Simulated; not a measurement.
Results of a calculation; reference values are marked as such.
Q: Coulomb parameter of the 3d shell of the cobalt ion Co2+ in the model configuration [Ar] 3d5.5 4p1.5, as a second difference U = [E(n + 0.5) + E(n - 0.5) - 2 E(n)] / (0.5)^2 with all orbitals relaxed. "Bare": the charge of the atom changes with n. "Screened": the 4p shell takes up the change at fixed total charge, which measures U(3d,3d) + U(4p,4p) - 2 U(3d,4p). Code: a radial shooting solver on a logarithmic mesh with Libxc functionals. Model: scalar-relativistic Kohn-Sham, SCAN, spin-unpolarised, spherical densities, finite nucleus; meta-GGA in the generalised Kohn-Sham scheme; Fermi nuclear charge, rms radius 3.7875 fm. Estimate both.

A: U(bare) = 18.356 eV, U(screened by 4p) = 5.961 eV, against the Slater integral F0(3d,3d) = 27.195 eV with frozen orbitals.

Timing: 5 timed runs behind this needed 0.09 s of wall time each, on one thread (processor not recorded).
